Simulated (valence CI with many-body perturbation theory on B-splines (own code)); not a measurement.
# Energy levels of Pa10+

Level of theory: valence CI with perturbative core correlation (CI+MBPT): three valence electrons over a frozen Dirac-Fock core [Xe] 4f14 5d10, a basis of 7 s, 7 p, 7 d, 7 f, 4 g, 2 h functions for each j, with the one-electron correlation potential Σ1, the two-electron term Σ2, the three-electron term Σ3, Breit, model QED; selected CI, second order for the rest, scaled by the run's own slope (own B-spline code, finite nucleus).

No measured levels were compared; by estimate levels hold to about 250 cm⁻¹ or 0.2 % of their energy and the worst to 1 %, as in measured heavy ions of charge 2 to 7; those with d or f electrons hold less well.

Levels 1 to 34 of 34, with energies above the lowest level, (6s^2 6p1/2) J=1/2. "Leading %" is the weight of the configuration and term that name the level; weights of strongly mixed levels are sums over their largest components and can fall short. In the jj column 3d3/2^4 stands for four electrons in 3d with j = 3/2. Lifetimes count E1, E2, E3, M1 and M2 decay at the calculated energies, and are blank where another channel may lead or the interval is too uncertain; long ones can be off by a factor of two.

| No. | Configuration | Term | J | E (cm⁻¹) | Leading % | g | Lifetime | Leading jj |
| --- | --- | --- | --- | --- | --- | --- | --- | --- |
| 1 | 6s²6p | ²P° | 1/2 | 0 | 99 | 0.665 |  | 6s^2 6p1/2 (99 %) |
| 2 | 6s²6p | ²P° | 3/2 | 100510 | 99 | 1.334 | 97.5 μs | 6s^2 6p3/2 (99 %) |
| 3 | 5f6s² | ²F° | 5/2 | 157030 | 99 | 0.856 | 175 μs | 5f5/2 6s^2 (99 %) |
| 4 | 6s6p² | ⁴P | 1/2 | 162820 | 66 | 2.302 | 538 ps | 6s 6p1/2^2 (94 %) |
| 5 | 5f6s² | ²F° | 7/2 | 164220 | 99 | 1.142 |  | 5f7/2 6s^2 (99 %) |
| 6 | 6s6p² | ⁴P | 3/2 | 241750 | 92 | 1.671 | 4.03 ns | 6s 6p1/2 6p3/2 (98 %) |
| 7 | 6s6p² | ²D | 5/2 | 255760 | 52 | 1.381 | 1.13 ns | 6s 6p1/2 6p3/2 (94 %) |
| 8 | 6s6p² | ²D | 3/2 | 274250 | 66 | 0.955 | 62.8 ps | 6s 6p1/2 6p3/2 (91 %) |
| 9 | 6s6p² | ²P | 1/2 | 280630 | 72 | 1.180 | 28.3 ps | 6s 6p1/2 6p3/2 (93 %) |
| 10 | 5f6s6p | ⁴G | 5/2 | 298360 | 68 | 0.703 | 6.92 ns | 5f5/2 6s 6p1/2 (98 %) |
| 11 | 5f6s6p | ⁴G | 7/2 | 306620 | 52 | 1.085 | 2.70 ns | 5f7/2 6s 6p1/2 (51 %) |
| 12 | 5f6s6p | ⁴D | 7/2 | 311970 | 38 | 1.216 | 1.34 ns | 5f7/2 6s 6p1/2 (59 %) |
| 13 | 5f6s6p | ⁴F | 3/2 | 312140 | 57 | 0.614 | 714 ps | 5f5/2 6s 6p1/2 (88 %) |
| 14 | 5f6s6p | ⁴F | 5/2 | 313620 | 33 | 1.103 | 912 ps | 5f5/2 6s 6p1/2 (68 %) |
| 15 | 5f6s6p | ⁴G | 9/2 | 319230 | 39 | 1.212 | 1.20 ns | 5f7/2 6s 6p1/2 (95 %) |
| 16 | 5f6s6p | ²F | 5/2 | 327030 | 46 | 1.014 | 925 ps | 5f7/2 6s 6p1/2 (66 %) |
| 17 | 5f6s6p | ²G | 7/2 | 328560 | 59 | 1.015 | 672 ps | 5f7/2 6s 6p1/2 (87 %) |
| 18 | 6s6p² | ⁴P | 5/2 | 346130 | 41 | 1.358 | 478 ps | 6s 6p3/2^2 (68 %) |
| 19 | 6s²6d | ²D | 3/2 | 349390 | 82 | 0.828 | 16.9 ps | 6s^2 6d3/2 (82 %) |
| 20 | 6s²6d | ²D | 5/2 | 372090 | 64 | 1.225 | 25.1 ps | 6s^2 6d5/2 (64 %) |
| 21 | 6s6p² | ²S | 1/2 | 383140 | 69 | 1.857 | 49.3 ps | 6s 6p3/2^2 (95 %) |
| 22 | 6s6p² | ²P | 3/2 | 385730 | 62 | 1.166 | 21.4 ps | 6s 6p3/2^2 (86 %) |
| 23 | 5f6s6p | ⁴F | 7/2 | 398250 | 48 | 1.158 | 2.51 ns | 5f5/2 6s 6p3/2 (92 %) |
| 24 | 5f6s6p | ⁴G | 9/2 | 400730 | 50 | 1.248 | 150 ns | 5f7/2 6s 6p3/2 (54 %) |
| 25 | 5f6s6p | ⁴F | 5/2 | 400830 | 42 | 1.099 | 678 ps | 5f5/2 6s 6p3/2 (95 %) |
| 26 | 5f6s6p | ⁴D | 3/2 | 404740 | 76 | 1.027 | 954 ps | 5f5/2 6s 6p3/2 (95 %) |
| 27 | 5f6s6p | ⁴G | 11/2 | 405950 | 100 | 1.273 | 118 μs | 5f7/2 6s 6p3/2 (100 %) |
| 28 | 5f6s6p | ⁴D | 1/2 | 407020 | 100 | -0.003 | 370 ns | 5f5/2 6s 6p3/2 (100 %) |
| 29 | 5f6s6p | ²F | 7/2 | 410270 | 45 | 1.199 | 1.08 ns | 5f7/2 6s 6p3/2 (94 %) |
| 30 | 5f6s6p | ²F | 5/2 | 414060 | 47 | 1.042 | 148 ps | 5f7/2 6s 6p3/2 (76 %) |
| 31 | 5f6s6p | ²G | 9/2 | 418010 | 81 | 1.141 | 2.34 ns | 5f5/2 6s 6p3/2 (51 %) |
| 32 | 5f6s6p | ²D | 3/2 | 428990 | 73 | 0.815 | 110 ps | 5f7/2 6s 6p3/2 (83 %) |
| 33 | 5f6s6p | ²F | 5/2 | 430620 | 62 | 0.966 | 49.4 ps | 5f5/2 6s 6p3/2 (76 %) |
| 34 | 5f6s6p | ²G | 7/2 | 431450 | 64 | 0.963 | 40.4 ps | 5f5/2 6s 6p3/2 (88 %) |

The ionisation energy to 6s² ¹S0 of the next ion comes out as 153.91 eV (NIST: 153 ± 2.4 eV (theoretical)). All 34 levels together are meant to be complete up to 434710 cm⁻¹.

Cost: the run behind this took 2.4 min (wall time) on one thread of Arm Neoverse N1. The host was shared, so the time is rough.
